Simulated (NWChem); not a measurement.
```json
[
 {"": "A", "SMILES": "COB(F)[SiH3]", "formula": "CH6BFOSi", "geometry optimised at": "PBE0/def2-SVP"},
 {"": "B", "SMILES": "C=C1CC(=O)S1", "formula": "C4H4OS", "geometry optimised at": "PBE0/def2-SVP"},
 {"": "C", "SMILES": "C#C[Si@H](C)F", "formula": "C3H5FSi", "geometry optimised at": "PBE0/def2-SVP"},
 {"": "D", "SMILES": "B1(O)OCN=C1", "formula": "C2H4BNO2", "geometry optimised at": "PBE-D3(BJ)/def2-SVP"}
]
```

**Question.** Rank by dipole moment, lowest first, as NWChem gives it at Hartree-Fock/6-31+G*. Flexible species stand in one conformer each, which need not be the lowest.

**Answer.** D (1.41 D), C (2.23 D), A (2.60 D), B (3.50 D)
